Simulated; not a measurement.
Reaction (ligand exchange at a Zn–O bond): `[NH2][Zn][O]CF` + CH₃OH → `C[O][Zn][NH2]` + `OCF`

Computed with an electronic-structure code on PBE0-D4/def2-TZVP structures; ΔE is electronic, products minus reactants. CCSD(T)/CBS adds triple-zeta CCSD(T) − MP2 to the extrapolated MP2 energy (def2 sets, frozen cores). This one scheme is used for every species. DFT in def2-TZVPP. Scalar relativity is left out up to krypton. One conformer a species, not always the lowest.

`[NH2][Zn][O]CF`:

Z-matrix (Å, degrees):
```
C
F 1 1.428
O 1 1.343 2 109.0
H 1 1.098 2 104.8 3 -121.5
H 1 1.098 2 105.0 3 121.3
Zn 3 1.808 1 112.3 2 -2.5
N 6 1.812 3 171.4 1 149.2
H 7 1.011 6 115.9 3 73.6
H 7 1.011 6 114.7 3 -160.0
```

CH₃OH:

```xyz
6

C     0.214   -0.188    0.214
O    -0.219    0.923   -0.537
H     1.160    0.090    0.679
H     0.388   -1.072   -0.410
H    -0.492   -0.454    1.011
H    -1.052    0.701   -0.958
```

`C[O][Zn][NH2]`:

Cartesian coordinates in Å:
```
C -0.610 1.307 1.302
O 0.331 0.290 1.114
Zn 0.526 -0.697 -0.340
N 0.921 -1.826 -1.698
H -0.499 2.132 0.584
H -0.478 1.729 2.305
H -1.647 0.947 1.234
H 1.258 -1.396 -2.549
H 0.198 -2.485 -1.951
```

`OCF`:

Z-matrix (Å, degrees):
```
C
F 1 1.381
O 1 1.370 2 111.1
H 1 1.091 2 107.8 3 -117.4
H 1 1.096 2 106.3 3 123.2
H 3 0.962 1 109.3 2 70.7
```

```
         level  ΔE (kJ/mol)
        PBE-D4         17.5
MP2/def2-QZVPP         22.0
```

**Question.** What does CCSD(T)/CBS give? (Estimate.)

**Answer.** The program gave: +24.9 kJ/mol. The listed levels differ from it by -7.4, -2.9 kJ/mol.

Largest T1 diagnostic among the species: 0.016.

From PBE to PBE0 (25 % exact exchange), in def2-TZVPP and without D4, ΔE moves by +4.1 kJ/mol. In def2-TZVPP, CCSD(T) changes the Hartree–Fock value by −4.5 kJ/mol (the triples alone add −0.2 kJ/mol) and MP2 changes it by −7.3 kJ/mol.

CCSD(T)/CBS has its own doubt, a few kJ/mol, so smaller differences from it don't rank the levels.

Wall times of runs on species here (6 to 9 atoms): PBE0-D4/def2-TZVPP single point (4 runs), 0.9 to 4.4 s each on 2 to 4 threads; MP2/def2-QZVPP single point, 4.3 s on 2 threads; PBE0-D4/def2-TZVP relaxation (4 runs), 6 to 33 s each on 2 to 4 threads, plus one NVIDIA H100 GPU for one of the runs; CCSD(T)/def2-QZVPP single point, 87 s on 2 threads. They ran on AMD EPYC 7R13 or AMD EPYC 9R45 (where recorded). Some hosts and some GPUs were shared, so the times are rough. The program was a development build.
